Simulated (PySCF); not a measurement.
**What settings do to a single point of Sm(NC)3**

The sound run of Sm(NC)3 (singlet in the valence; each metal's 4f electrons, 5 of them, lie in its core potential, out of spins and levels) uses PySCF 2.14.0, RKS PBE, Sm lcecp-1-SVP with ECP51, N def2-SVP, C def2-SVP; non-relativistic Hamiltonian with scalar-relativistic core potentials where named; density fitting; no spin-orbit coupling, grid (50, 194), threshold 1e-8 Eh and 55 cycles, at the relaxed geometry:

```xyz
7

Sm    0.0000    0.0000    0.0000
N     2.2569    0.0000    0.0000
C     3.4568    0.0000    0.0000
N    -1.1284    1.9545    0.0000
C    -1.7284    2.9937    0.0000
N    -1.1284   -1.9545    0.0000
C    -1.7284   -2.9937    0.0000
```

There Sm1 has a Mulliken charge of 1.22 e and the dipole about the centre of mass is 0.00 D. Each run below changes one thing and starts from free metal ions and neutral atoms unless it says otherwise; with 55 cycles, smearing, a level shift and second-order steps follow where DIIS fails, and their cycles count. Energy shifts count from the sound run. On f atoms grids over 110 angular points are at least (60, 302).

```tsv
change	outcome	cycles	energy shift (eV)	largest force component (eV/Å)	charge on Sm1 (e)	dipole about the centre of mass (D)
start from the bare core Hamiltonian, limit 71 cycles	converged	22	0.0000	0.00	1.22	0.00
threshold 0.001	converged	6	0.0000	0.01	1.22	0.00
```

One further run converged with energy shift (eV) 3.45, largest force component (eV/Å) 8.98, charge on Sm1 (e) 1.33, dipole about the centre of mass (D) 0.00. Which change was it?
A. all coordinates × 1.12
B. grid (99, 590)
C. N2 put 0.8 Å from Sm1, limit 74 cycles

A.

And the other changes listed?


```
                                change        outcome  cycles  energy shift (eV)  largest force component (eV/Å)  charge on Sm1 (e)  dipole about the centre of mass (D)
                        grid (99, 590)      converged       8            -0.0005                            0.00               1.23                                 0.00
N2 put 0.8 Å from Sm1, limit 74 cycles  not converged      74                  –                               –                  –                                    –
```

Forces carry noise of the integration grid, about 0.01 to 0.03 eV/Å.

A frequency check found unstable modes (1, the lowest at -35 cm⁻¹), so the relaxed geometry is a saddle point, or these are noise. An lcecp potential fixes the number of 4f electrons, so in runs with it no electron can move into or out of that shell.

Run times: 7 timed runs behind this (inputs of 7 atoms; 1 unconverged or failed) lasted 4.5 to 21 s of wall time each (median 10 s), on 2 threads of Arm Neoverse V2. The hosts were shared, so the times are rough.
